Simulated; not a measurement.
Program: an electronic-structure code.

Input:

```yaml
crystal:
  lattice:
    - [7.53, 0.0, 0.0]
    - [-3.765, 6.521171, 0.0]
    - [0.0, 0.0, 13.0]
  atoms:
    - { symbol: B, position: [-0.01484679, -0.0124992, 0.07737934] }
    - { symbol: "N", position: [0.20740714, 0.09871797, 0.07731659] }
    - { symbol: B, position: [-0.01468473, 0.3210138, 0.07771433] }
    - { symbol: "N", position: [0.20744339, 0.43208219, 0.07767102] }
    - { symbol: B, position: [-0.01484831, 0.65436497, 0.07743807] }
    - { symbol: "N", position: [0.2074069, 0.76540486, 0.07729772] }
    - { symbol: B, position: [0.31749108, -0.01289626, 0.07794705] }
    - { symbol: "N", position: [0.5407568, 0.09871692, 0.08085539] }
    - { symbol: B, position: [0.31850314, 0.32101115, 0.07769891] }
    - { symbol: "N", position: [0.54080143, 0.43210146, 0.07750394] }
    - { symbol: B, position: [0.31850796, 0.65421316, 0.07764647] }
    - { symbol: "N", position: [0.54080264, 0.76540634, 0.07732481] }
    - { symbol: B, position: [0.65240871, -0.01289112, 0.07796822] }
    - { symbol: "N", position: [0.8741121, 0.09871809, 0.0773682] }
    - { symbol: B, position: [0.6523887, 0.32197517, 0.07816859] }
    - { symbol: "N", position: [0.87410371, 0.43210056, 0.07751932] }
    - { symbol: B, position: [0.65201593, 0.65436358, 0.0774477] }
    - { symbol: "N", position: [0.87410626, 0.7654096, 0.07731148] }
    - { symbol: Cl, position: [0.52814586, 0.07976335, 0.34370419] }
    - { symbol: H, position: [0.53607657, 0.09171171, 0.24364216] }
basis:
  ecutwfc: 420.0
kpoints:
  mp_grid: { grid: [2, 2, 1] }
hamiltonian:
  xc: pbe
  dispersion: d3bj
scf:
  occupations: { method: gaussian, width: 0.05 }
  lower_state_search: "off"
  max_iter: 70
neb:
  images: 3
  f_tol: 0.4
  max_iterations: 8
  order_check: false
  final_atoms:
    - { symbol: B, position: [-0.01534007, -0.00144066, 0.07324924] }
    - { symbol: "N", position: [0.2108385, 0.11693477, 0.10203028] }
    - { symbol: B, position: [-0.00803569, 0.33579977, 0.06323645] }
    - { symbol: "N", position: [0.21490436, 0.44667778, 0.0629516] }
    - { symbol: B, position: [-0.00510436, 0.66902416, 0.06803728] }
    - { symbol: "N", position: [0.21413555, 0.77857, 0.07220052] }
    - { symbol: B, position: [0.33324938, -0.00545008, 0.110008] }
    - { symbol: "N", position: [0.54919288, 0.11362003, 0.07215832] }
    - { symbol: B, position: [0.32919707, 0.34310721, 0.07321698] }
    - { symbol: "N", position: [0.54760298, 0.44628115, 0.06857038] }
    - { symbol: B, position: [0.32522765, 0.67036975, 0.06558218] }
    - { symbol: "N", position: [0.54792851, 0.77982945, 0.06594392] }
    - { symbol: B, position: [0.65739895, 0.00252894, 0.06557346] }
    - { symbol: "N", position: [0.88109068, 0.11285613, 0.06292891] }
    - { symbol: B, position: [0.65873415, 0.33286016, 0.0679943] }
    - { symbol: "N", position: [0.8813924, 0.44636746, 0.06236425] }
    - { symbol: B, position: [0.65843456, 0.66932752, 0.06618773] }
    - { symbol: "N", position: [0.8814718, 0.78015457, 0.06863244] }
    - { symbol: Cl, position: [0.34562826, -0.01767621, 0.26492625] }
    - { symbol: H, position: [0.19945999, 0.12840659, 0.18189987] }
  spring: -5.0
```

Launched with:

```bash
$ dft run input.yaml --threads 1 --pin off --max-ram 3072MiB --backend cpu --events-out ev --progress --plain --runs-dir out
```

Problem. What does the program answer?

Solution. The program refused the input.

```
Error: invalid value for `neb.spring`: must be finite and > 0; got -5 eV/Å²
```

Timing: the PBE-D3(BJ) path search behind this (20 atoms in its input) lasted 0.02 s of wall time on one thread of Arm Neoverse V2. The host was shared with other jobs. The program was a development build.
